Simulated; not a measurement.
Values are calculated unless marked as measured or tabulated.
Species: Pa35+. Configuration: [Kr] 4d10 4f10. Code: a radial shooting solver on a logarithmic mesh with Libxc functionals. Model: Dirac Kohn-Sham, PBE, spin-unpolarised, spherical densities, finite nucleus; open shells fill j = l - 1/2 first; Fermi nuclear charge, rms radius 5.6995 fm.

Normalised radial functions P(r) = r R(r) (large component), r in bohr:

r	4s1/2	4p3/2
0.0007009	0.2294	0.0032
0.0008982	0.2705	0.0050
0.001142	0.3150	0.0078
0.001452	0.3639	0.0122
0.001845	0.4158	0.0188
0.002365	0.4703	0.0292
0.003006	0.5198	0.0446
0.003821	0.5600	0.0675
0.004897	0.5826	0.1025
0.006225	0.5738	0.1513
0.007914	0.5206	0.2195
0.01006	0.4074	0.3113
0.01289	0.2150	0.4325
0.01639	-0.0450	0.5708
0.02083	-0.3556	0.7131
0.0267	-0.6689	0.8272
0.03394	-0.8639	0.8472
0.04315	-0.8281	0.7058
0.05485	-0.4674	0.3468
0.07029	0.2162	-0.2352
0.08936	0.9342	-0.8452
0.1136	1.2800	-1.1976
0.1456	0.8487	-0.9519
0.1851	-0.2905	-0.0497
0.2352	-1.5327	1.1251
0.2991	-2.1134	1.9101
0.3832	-1.7608	1.8715
0.4872	-0.9713	1.2202
0.6193	-0.3460	0.5283
0.7936	-0.0695	0.1352
1.009	-0.0077	0.0199

4s1/2: eigenvalue -2443.9 eV, 3 radial nodes at r = 0.0158, 0.0655, 0.175 bohr, <r> = 0.318 bohr, 90 % of the charge inside 0.455 bohr. 4p3/2: eigenvalue -2059.7 eV, 2 radial nodes at r = 0.0641, 0.187 bohr, <r> = 0.348 bohr, 90 % of the charge inside 0.500 bohr.

The calculation behind this needed 0.15 s of wall time on one thread (processor not recorded).
